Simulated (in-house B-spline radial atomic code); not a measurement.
Ionisation energies along the 20-electron series, configuration 1s2 2s2 2p6 3s2 3p6 3d3/2(2), as differences of self-consistent energies. Dirac energy differences include first-order Breit, QED and recoil terms. NIST's values go from ground level to ground level; the uncertainty of those that are theory runs from under 0.1 % in few-electron ions to several per cent in heavy many-electron ones. Computed with a B-spline radial code for spherical atoms: Dirac-Hartree-Fock, jj configuration that fills j = l - 1/2 first, finite nuclei.

For ions that NIST doesn't list, the configuration is carried over from the isoelectronic series.

A number in brackets counts the electrons of a j subshell.

```csv
ion,configuration after,ionisation energy (eV),IE/(q+1)² (eV),-ε less Coulomb ΔSCF (eV),Breit and QED recoil part (eV),tabulated value (eV),tabulated kind,computed minus tabulated (eV)
Md81+,[Ar] 3d3/2(1),11347.9,1.6877,2.1323,-13.795,11350,tabulated theory,-2
No82+,[Ar] 3d3/2(1),?,?,?,?,?,tabulated theory,?
Lr83+,[Ar] 3d3/2(1),?,?,?,?,?,tabulated theory,?
Rf84+,[Ar] 3d3/2(1),12189.1,1.6871,2.1445,-15.38,12200,tabulated theory,-11
Db85+,[Ar] 3d3/2(1),12476.7,1.687,2.1486,-15.936,12480,tabulated theory,-3
Sg86+,[Ar] 3d3/2(1),12768.1,1.6869,2.1526,-16.506,12780,tabulated theory,-12
Bh87+,[Ar] 3d3/2(1),13063.1,1.6869,2.1566,-17.09,13070,tabulated theory,-7
Hs88+,[Ar] 3d3/2(1),13361.9,1.6869,2.1605,-17.688,13400,tabulated theory,-38
Mt89+,[Ar] 3d3/2(1),13664.4,1.687,2.1645,-18.301,13700,tabulated theory,-36
Ds90+,[Ar] 3d3/2(1),13970.6,1.6871,2.1684,-18.929,14000,tabulated theory,-29
Rg91+,[Ar] 3d3/2(1),14280.6,1.6872,2.1722,-19.57,-,-,-
Cn92+,[Ar] 3d3/2(1),14594.3,1.6874,2.1761,-20.226,-,-,-
Fl94+,[Ar] 3d3/2(1),15233.2,1.6879,2.1836,-21.579,-,-,-
Mc95+,[Ar] 3d3/2(1),15558.3,1.6882,2.1872,-22.275,-,-,-
Lv96+,[Ar] 3d3/2(1),?,?,?,?,-,-,-
Ts97+,[Ar] 3d3/2(1),16220.2,1.6889,2.1944,-23.709,-,-,-
Og98+,[Ar] 3d3/2(1),16556.9,1.6893,2.1979,-24.445,-,-,-
```

Task: Fill in the row of No82+.

Result: ionisation energy (eV): 11624.7; IE/(q+1)² (eV): 1.6874; -ε less Coulomb ΔSCF (eV): 2.1364; Breit and QED recoil part (eV): -14.31; tabulated value (eV): 11630; computed minus tabulated (eV): -5.

Task: Fill in the row of Lr83+.

Result: ionisation energy (eV): 11905.0; IE/(q+1)² (eV): 1.6872; -ε less Coulomb ΔSCF (eV): 2.1405; Breit and QED recoil part (eV): -14.838; tabulated value (eV): 11910; computed minus tabulated (eV): -5.

Task: Fill in the row of Lv96+.

Result: ionisation energy (eV): 15887.3; IE/(q+1)² (eV): 1.6885; -ε less Coulomb ΔSCF (eV): 2.1909; Breit and QED recoil part (eV): -22.985.

Timing: 34 timed runs behind this took 0.18 to 0.33 s of wall time each (median 0.28 s), on one thread (processor not recorded).
